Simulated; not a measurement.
Question: The table gives one normalised radial function P(r) = r R(r) (large component) of Db+ in [Rn] 5f13 6d2 7s2 7p1 (r in bohr). Calculated with a radial shooting solver on a logarithmic mesh with Libxc functionals: Dirac Kohn-Sham, PBE, spin-unpolarised, spherical densities, finite nucleus; open shells fill j = l - 1/2 first; Fermi nuclear charge, rms radius 5.96 fm (estimated from 0.836 A^(1/3) + 0.57 fm).

r,P
0.001743,0.0000
0.002839,0.0000
0.004625,0.0000
0.007534,0.0002
0.01218,0.0008
0.01984,0.0043
0.03231,0.0205
0.05264,0.0833
0.08575,0.2642
0.1386,0.5570
0.2258,0.5797
0.3678,-0.2039
0.5991,-1.1025
0.976,-0.9774
1.577,-0.3924
2.57,-0.0712
4.186,-0.0044
6.819,0.0000
11.11,0.0000

Which n and l does it have? It may be an empty orbital.

Answer: n = 5, l = 3: the number of nodes gives n - l - 1 = 1, the rise at small r points to l (for j = l - 1/2 the large component starts outside the nucleus as r^gamma with gamma = sqrt(l^2 - (Z/c)^2) = 2.90 and the r^(l+1) term takes over further out; the orbital of l - 1 with the same j starts with the same power, but with a larger coefficient, and does not steepen), and the extent must fit the shell. The curve is that of 5f5/2; the two j differ most near the nucleus, where j = l - 1/2 has the larger amplitude, and in heavy atoms j = l - 1/2 is also the more compact. 5f5/2: eigenvalue -41.645 eV, 1 radial node at r = 0.335 bohr, <r> = 0.869 bohr, 90 % of the charge inside 1.34 bohr.

The run behind this took 0.24 s of wall time on one thread (processor not recorded).
